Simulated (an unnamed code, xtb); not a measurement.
One start relaxed at several levels (xtb for GFN2-xTB, else the unnamed code in def2-TZVPD; the unnamed code runs restricted): [AlCl4]−, start shape: tetrahedral.

```xyz
5

Al     0.0000     0.0000     0.0000
Cl     0.7082     1.5011     1.5801
Cl    -0.3501     1.0890    -1.9856
Cl    -1.9557    -0.9728     0.6928
Cl     1.5976    -1.6175    -0.2873
```
Charge -1, spin multiplicity 1.

Bonds are judged by distance (1.2 times the sum of covalent radii, 1.32 for bridging hydrogen, 1.5 where pieces are held stiffly; atoms across a flat four-ring of two O, N, S or halogen bridges, and doubly bridged s-block atoms, are not joined).

```tsv
level	first stationary point	lowering from it (kcal/mol)	final structure	point group	Al–Cl bonds (Å)	lowest mode (cm⁻¹)	rough cost (core-s, shared machine)
GFN2-xTB	minimum	0.0	same bonds, tetrahedral	Td	2.114	90	-
PBE	minimum	0.0	same bonds, tetrahedral	Td	2.174	105	50
PBE0	minimum	0.0	same bonds, tetrahedral	Td	[?]	[?]	100
```

Estimate the withheld PBE0 entries.


- PBE0, Al–Cl bonds (Å): 2.157
- PBE0, lowest mode (cm⁻¹): 109
